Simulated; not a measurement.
The same path of AlH6N3 + H2 (12 atoms, charge 0, multiplicity 1) was run 3 times with different band settings. Lost on the way: H11–H12. Made: Al1–H11, N2–H12.

Theory: RKS PBE-D4/6-31G* in the program.

Relaxed end points:

```xyz
12
Properties=species:S:1:pos:R:3
Al -0.114 -0.284 -0.042
N -0.195 -0.043 1.735
H -1.054 0.106 2.262
H 0.602 -0.100 2.366
N 1.434 -0.003 -0.900
H 1.678 -0.398 -1.805
H 2.183 0.596 -0.558
N -1.581 -0.775 -0.945
H -2.380 -1.261 -0.541
H -1.738 -0.598 -1.935
H 0.139 3.254 1.818
H 0.060 2.505 1.752
```

```xyz
12
Properties=species:S:1:pos:R:3
Al -0.112 0.734 -0.161
N -0.129 0.409 1.891
H -0.921 -0.230 2.038
H 0.743 -0.070 2.147
N 1.539 -0.006 -0.512
H 1.609 -0.754 -1.205
H 2.323 0.628 -0.681
N -1.593 -0.290 -0.560
H -1.486 -1.190 -1.033
H -2.375 0.193 -1.009
H -0.310 2.343 -0.199
H -0.253 1.233 2.490
```

Common settings: movable images 9; climbing image yes; spring 5.0 eV/Å²; start path through a guess of the saddle point; force threshold 0.05 eV/Å; end points relaxed.

| run | optimiser | iteration limit | largest step |
| --- | --- | --- | --- |
| 1 | quadratic models (default) | 52 | default |
| 2 | lbfgs | 58 | 0.02 Å |
| 3 | lbfgs | 51 | 0.5 Å |

Question: What does each run give, and how far can it be trusted?

Answer: Run 1: converged after 21 iterations, highest image 0.751 eV above the first end. The profile has 2 maxima (images 5, 8) with wells between them (image 7): this band takes more than one step, which may be the mechanism or a detour left from its start path. A vibrational analysis at the climbing image gives one clearly imaginary mode, 1084i cm⁻¹: a first-order saddle point.
Run 2: not converged after 58 iterations, highest image 0.887 eV above the first end. The band didn't meet its force threshold, so its energies are provisional: the largest band force was still 0.18 eV/Å, and over the last iterations the top stayed at 0.89 eV.
Run 3: not converged after 51 iterations, highest image 0.817 eV above the first end. The band didn't meet its force threshold, so its energies are provisional: the largest band force was still 0.28 eV/Å, and over the last iterations the top stayed at 0.82 eV.
The orbitals stay closed-shell, which can raise the energy where a bond breaks towards radicals; this wasn't checked here.

Run times: 6 timed runs behind this (2 unconverged or failed) lasted 41 s to 25 min of wall time each (median 6.5 min), on 2 threads of Intel Xeon at 2.5 GHz (Skylake/Cascade Lake). Among them: PBE-D4/6-31G* relaxation (2 runs, 12 atoms), 41 to 63 s each; PBE-D4/6-31G* vibrational analysis, 2.5 min; PBE-D4/6-31G* path search (12 atoms), 10 min. Launch command: `dft run input.yaml --threads 2 --pin off --max-ram 3072MiB --backend cpu --events-out ev --progress --plain --runs-dir out`. The times give a sense of scale, and aren't a controlled comparison. The hosts were shared, so the times are rough. The program was a development build.
